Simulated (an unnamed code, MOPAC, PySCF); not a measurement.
Dimer: AsH3 (SMILES [AsH3]) (first 4 atoms) with H4OSi (SMILES O[SiH3]); geometry from B3LYP-D3(BJ)/def2-TZVP, rigid monomers moved along the line of their centres of mass till As1···H7 is 3.62 Å.
(charge 0, multiplicity 1):
```xyz
10

As    -0.371    -0.127    -0.245
H     -1.827    -0.187    -0.675
H      0.150    -0.509    -1.620
H     -0.257     1.365    -0.515
O      1.016    -1.429     3.921
Si     0.893    -0.171     4.977
H      0.757    -1.261     3.005
H      1.778     0.961     4.599
H      1.298    -0.694     6.298
H     -0.495     0.353     5.054
```

Interaction energies are E(AB) − E(A) − E(B) at the monomers' geometry in the complex; basis-set methods are counterpoise corrected. Rows marked so take none.

Frozen-core correlation. Filled d and f shells under p-block atoms count as core. CBS(a, b) extrapolates the correlation energy as X⁻³ and adds the Hartree–Fock energy of set b. Rows in 3-21G, 6-31G*, STO-3G carry no dispersion term and start afresh at each structure (6-31G* with six Cartesian d functions); the Pople sets are all-electron and without relativity. MP2/6-31G* freezes PySCF's default core, which leaves 3d correlated. The state reached by AM1, PM7 isn't checked; PM7 holds dispersion and hydrogen-bond terms.

Programs: the unnamed code with Gaussian orbitals; MOPAC for AM1, PM7 (differences of heats of formation); PySCF for 3-21G rows, 6-31G* rows, STO-3G rows, the dispersion terms.

Other levels give for the interaction energy: PBE/def2-TZVPPD -56.3; B3LYP/def2-TZVPPD -40.9; B3LYP-D3(BJ)/def2-TZVPPD -68.7; wB97M-V/def2-TZVPPD -62.0; MP2/CBS(def2-SVPD, def2-TZVPPD) + ΔCCSD(T)/def2-SVPD -61.7 meV.

Common cheap choices:

```json
[
 {"level": "AM1", "interaction energy (meV)": "-9.2", "less -61.7 (MP2/CBS(def2-SVPD, def2-TZVPPD) + ΔCCSD(T)/def2-SVPD)": "52.5"},
 {"level": "PM7", "interaction energy (meV)": "-36.9", "less -61.7 (MP2/CBS(def2-SVPD, def2-TZVPPD) + ΔCCSD(T)/def2-SVPD)": "24.8"},
 {"level": "HF/STO-3G (no counterpoise)", "interaction energy (meV)": "-35.9", "less -61.7 (MP2/CBS(def2-SVPD, def2-TZVPPD) + ΔCCSD(T)/def2-SVPD)": "25.8"},
 {"level": "HF/6-31G* (no counterpoise)", "interaction energy (meV)": "-56.9", "less -61.7 (MP2/CBS(def2-SVPD, def2-TZVPPD) + ΔCCSD(T)/def2-SVPD)": "4.8"},
 {"level": "BP86/6-31G* (no counterpoise)", "interaction energy (meV)": "-48.6", "less -61.7 (MP2/CBS(def2-SVPD, def2-TZVPPD) + ΔCCSD(T)/def2-SVPD)": "13.2"},
 {"level": "B3LYP/3-21G (no counterpoise)", "interaction energy (meV)": "-81.6", "less -61.7 (MP2/CBS(def2-SVPD, def2-TZVPPD) + ΔCCSD(T)/def2-SVPD)": "-19.8"},
 {"level": "B3LYP/6-31G*", "interaction energy (meV)": "-53.1", "less -61.7 (MP2/CBS(def2-SVPD, def2-TZVPPD) + ΔCCSD(T)/def2-SVPD)": "8.6"},
 {"level": "MP2/6-31G* (no counterpoise)", "interaction energy (meV)": "-79.1", "less -61.7 (MP2/CBS(def2-SVPD, def2-TZVPPD) + ΔCCSD(T)/def2-SVPD)": "-17.3"}
]
```
